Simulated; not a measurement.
Reactions of `C=C[SiH2][AsH2]`.

Isolated molecules relaxed with PBE0-D4/def2-TZVP; ΔE leaves out vibrations. CCSD(T)/CBS is the MP2 limit (def2-TZVPP, def2-QZVPP) plus CCSD(T) − MP2 in def2-TZVPP, frozen cores. This one scheme is used for every species, atoms too. DFT in def2-TZVPP. Open shells (•) are unrestricted, without spin–orbit coupling. Spin–orbit coupling would lower the free atoms: a little for C, Si. def2 core potentials past Kr. For As, Ge, I, Se outer-core shells are correlated without core-valence functions, so the limit isn't a true one: a few kJ/mol of doubt a bond, and 10 to 20 or more in all where bonds break to atoms. Scalar relativity is left out up to krypton. Each species was taken in one conformer, which may not be the lowest.

```csv
reaction,ωB97X-V (eV)
`C=C[SiH2][AsH2]` + HI → `C=C[SiH2]I` + `[AsH3]`,-0.60
`C=C[SiH2][AsH2]` + CH₄ → `C[SiH2][AsH2]` + `C=C`,0.08
`C=C[SiH2][AsH2]` + CH₃SH → `CS[AsH2]` + `C=C[SiH3]`,0.16
`C=C[SiH2][AsH2]` + `C[SiH3]` → `C[SiH2][SiH2][AsH2]` + `C=C`,-0.03
`C=C[SiH2][AsH2]` + `N[SiH3]` → `[SiH3]N[AsH2]` + `C=C[SiH3]`,0.61
`C=C[SiH2][AsH2]` + `B[SeH]` → `B[Se]C=C` + `[SiH3][AsH2]`,0.34
`C=C[SiH2][AsH2]` + H₂ → `[SiH3][AsH2]` + `C=C`,-0.21
`C=C[SiH2][AsH2]` → As• + 2 C• + 7 H• + Si•,38.79
`C=C[SiH2][AsH2]` + `[SH][GeH3]` → `C=C[SiH2][S][GeH3]` + `[AsH3]`,-0.40
`C=C[SiH2][AsH2]` → `[SiH3]C1C[AsH]1`,0.21
```

(1) Give the CCSD(T)/CBS values in the same order. (Best estimate.)

Largest T1 diagnostic: 0.013, for `B[Se]C=C`.

## Answers

(1) Computed: -0.62, 0.09, 0.18, -0.03, 0.66, 0.35, -0.17, 38.52, -0.41, 0.20 eV.

Wall-clock times of runs on species here (2 to 13 atoms): PBE0-D4/def2-TZVPP single point (21 runs), 0.05 to 4.4 s each on 2 to 4 threads, plus one NVIDIA H100 GPU for one of the runs; PBE0-D4/def2-TZVP vibrational analysis (18 runs), 0.15 s to 2.9 min each on 2 to 4 threads, plus one NVIDIA H100 GPU for one of the runs. They ran on various AMD EPYC, Arm Neoverse and Intel Xeon processors (where recorded). Some hosts and some GPUs were shared, so the times are rough. The program was a development build.
